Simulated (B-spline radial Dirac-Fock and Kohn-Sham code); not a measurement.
Compton profile of U⁹⁺

System: the U⁹⁺ ion, [Xe] 4f14 5d10 6s2 6p3.

Input file task.json (cfg lists n, l and occupation; rrms is the nuclear radius in fm):

```json
{"items": [{
  "Z": 92,
  "q": 9,
  "cfg": [[1, 0, 2], [2, 0, 2], [2, 1, 6], [3, 0, 2], [3, 1, 6], [3, 2, 10], [4, 0, 2], [4, 1, 6], [4, 2, 10], [4, 3, 14], [5, 0, 2], [5, 1, 6], [5, 2, 10], [6, 0, 2], [6, 1, 3]],
  "A": 238,
  "rrms": 5.8571,
  "do": ["scatter"],
  "s": [0.0, 0.05, 0.06, 0.07, 0.09, 0.12, 0.15, 0.18, 0.23, 0.29, 0.36, 0.46, 0.57, 0.72, 0.9, 1.13, 1.42, 1.78, 2.24, 2.8, 3.52, 4.41, 5.54],
  "pz": [0, 0.1, 0.14, 0.2, 0.28, 0.39, 0.55, 0.77, 1.1, 1.5, 2.1, 3.0, 4.2, 5.9, 8.3, 12.0, 16.0, 23.0, 32.0, 46.0, 64.0],
  "hv_scatter": [1000, 2000, 8047.8, 10000, 20000, 30000, 500000, 1000000]
}]}
```

Command: `python xray_run.py task.json out`

Level of theory: the impulse approximation on Dirac-Fock orbitals of the configuration average with a finite nucleus; a radial atomic solver. pz is in atomic units of momentum; subshell profiles are per electron, for a selection of subshells; open shells are spread over both j values by their weights.

```tsv
pz	J total	J 2p3/2	J 5p1/2	J 6s1/2	J 6p3/2
0	7.517	0.0152	0.155	0.469	0.341
0.14	7.492	0.0152	0.155	0.458	0.341
0.2	7.465	0.0152	0.155	0.447	0.341
0.28	7.416	0.0152	0.155	0.426	0.340
0.39	7.322	0.0152	0.155	0.390	0.337
0.55	7.136	0.0152	0.154	0.326	0.325
0.77	6.802	0.0152	0.153	0.232	0.290
1.1	6.222	0.0152	0.149	0.121	0.205
1.5	5.573	0.0152	0.139	0.0618	0.100
2.1	4.833	0.0152	0.112	0.0531	0.0338
3	3.820	0.0152	0.0614	0.0303	0.0277
4.2	2.782	0.0152	0.0202	0.00763	0.00924
5.9	2.108	0.0152	0.0114	0.00593	0.00308
8.3	1.449	0.0150	0.00763	0.00141	0.00180
12	0.7969	0.0146	0.00143	0.000759	0.000329
16	0.4762	0.0135	0.00111	0.000292	0.000277
23	0.2288	0.0107	0.000390	7.40e-05	5.96e-05
32	0.1060	0.00668	7.29e-05	4.76e-05	2.11e-05
46	0.04092	0.00263	5.91e-05	6.38e-06	1.43e-05
64	0.01640	0.000734	2.71e-05	2.26e-06	4.35e-06
```

J(0) = 7.517. The 6s1/2 subshell gives the largest part, 12 %.

Mean momentum ⟨p⟩ by subshell (a.u.): 1s1/2 111, 2s1/2 39.6, 2p1/2 51.3, 2p3/2 41.3, 3s1/2 19.6, 3p1/2 23.3, 3p3/2 20.3, 3d3/2 24.4, 3d5/2 23.5, 4s1/2 10.5, 4p1/2 11.8, 4p3/2 10.6, 4d3/2 11.9, 4d5/2 11.5, 4f5/2 12.5, 4f7/2 12.4, 5s1/2 5.24, 5p1/2 5.63, 5p3/2 5.08, 5d3/2 5.22, 5d5/2 5.06, 6s1/2 2.63, 6p1/2 2.75, 6p3/2 2.53.

Values without a named source are computed, but for edge energies of neutral atoms, which are taken from tables.
